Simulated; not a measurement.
One change: `C[SiH](N)[SeH]` becomes `C[SiH]([SiH3])[SeH]`.

PBE0-D4/def2-TZVP geometries, multiplicity 1. Each molecule was computed in one conformer, which needn't be the lowest.

Scalar relativity is left out up to krypton. Spin–orbit coupling is left out; it splits and shifts lone-pair levels of the heavy atoms by tenths of an eV.

```json
{"property": "HOMO energy (ωB97M-V/def2-TZVPP) / eV", "`C[SiH](N)[SeH]`": "-8.92"}
{"property": "HOMO–LUMO gap (ωB97M-V/def2-TZVPP) / eV", "`C[SiH](N)[SeH]`": "10.92"}
{"property": "HOMO–LUMO gap (PBE0/def2-TZVPP) / eV", "`C[SiH](N)[SeH]`": "7.04"}
{"property": "LUMO energy (PBE0/def2-TZVPP) / eV", "`C[SiH](N)[SeH]`": "0.28"}
{"property": "size of the dipole moment (ωB97M-V/def2-TZVPP) / D", "`C[SiH](N)[SeH]`": "2.08"}
{"property": "LUMO energy (PBE/def2-TZVPP) / eV", "`C[SiH](N)[SeH]`": "-0.59"}
```

(1) Give the same properties after the change, and the shifts. (An estimate is asked.)

Results:

(1) The calculation gave: 
| property | `C[SiH]([SiH3])[SeH]` | shift |
| --- | --- | --- |
| HOMO energy (ωB97M-V/def2-TZVPP) / eV | -8.94 | -0.02 |
| HOMO–LUMO gap (ωB97M-V/def2-TZVPP) / eV | 10.28 | -0.64 |
| HOMO–LUMO gap (PBE0/def2-TZVPP) / eV | 6.44 | -0.60 |
| LUMO energy (PBE0/def2-TZVPP) / eV | -0.39 | -0.67 |
| size of the dipole moment (ωB97M-V/def2-TZVPP) / D | 1.14 | -0.94 |
| LUMO energy (PBE/def2-TZVPP) / eV | -1.21 | -0.62 |

With PBE0 the HOMO falls by 0.07 eV and the LUMO falls by 0.67 eV, so the gap narrows by about 0.60 eV. PBE moves the HOMO by -0.11 eV and ωB97M-V by -0.02 eV. Dipoles are sizes alone; their direction can turn.

Positive LUMOs are unbound, so they and the gaps depend on the basis.

Wall-clock times of runs on species here (11 to 12 atoms): PBE0-D4/def2-TZVPP single point (2 runs), 3.1 to 4.9 s each; wB97M-V/def2-TZVPP single point (2 runs), 11 to 17 s each; PBE0-D4/def2-TZVP relaxation (2 runs), 32 to 38 s each. They ran on 4 threads of Arm Neoverse V1 or Arm Neoverse V2. The hosts were shared, and the program was a development build.
